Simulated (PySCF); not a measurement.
## 19F chemical shifts

Isolated molecule, relativity neglected, averaged over atoms made equivalent by symmetry, fast rotation or ring inversion, single conformer. Geometry from GFN2-xTB; σ from GIAO-PBE0/pcSseg-1; PySCF 2.14.

Shieldings were converted by a linear fit to measured shifts: 19F: δ = 146.13 − 0.903σ +14.6 on sp3 carbon (rms 6.0 ppm, 223 shifts, 7.0 ppm with the 5 outliers that the fit left out vs CFCl3, solution or neat liquid). Occasional misses reach two or three times the rms, and more in compound classes unlike the fitted ones.

Problem. Give the 19F shifts of `C/C(=C/C(F)(F)F)[C@H](F)C(F)(F)F`, `COC(=O)C(C(F)(F)F)C(F)(F)F`.

Solution. 
| compound | environment | δ (ppm) |
| --- | --- | --- |
| [CH3:1]/[C:2](=[CH:3]/[C:4]([F:5])([F:6])[F:7])[C@H:8]([F:9])[C:10]([F:11])([F:12])[F:13] | F5/6/7: fluorine of a CF3 group (×3) | -57.0 |
| [CH3:1]/[C:2](=[CH:3]/[C:4]([F:5])([F:6])[F:7])[C@H:8]([F:9])[C:10]([F:11])([F:12])[F:13] | F11/12/13: fluorine of a CF3 group (×3) | -72.9 |
| [CH3:1]/[C:2](=[CH:3]/[C:4]([F:5])([F:6])[F:7])[C@H:8]([F:9])[C:10]([F:11])([F:12])[F:13] | F9: fluorine on an sp3 carbon | -204.5 |
| COC(=O)C(C(F)(F)F)C(F)(F)F | fluorine of a CF3 group (×6) | -63.5 |

Problem. Order these by 19F shift, lowest first.
A. C/C=P/CC(F)(F)F
B. C#C[C@]1(F)CC[SiH2]1
C. CS(=O)(=O)NS(=O)(=O)C(F)F

Solution. B (-155.8 ppm, fluorine on an sp3 carbon), C (-112.7 ppm, fluorine of a CF2 group), A (-61.8 ppm, fluorine of a CF3 group).

Cost: 5 timed runs behind this (PBE0/pcSseg-1 NMR shielding; inputs of 14 to 18 atoms) needed 22 to 57 s of wall time each (median 48 s), on one thread of various Arm Neoverse processors (where recorded). Some hosts were shared with other jobs.
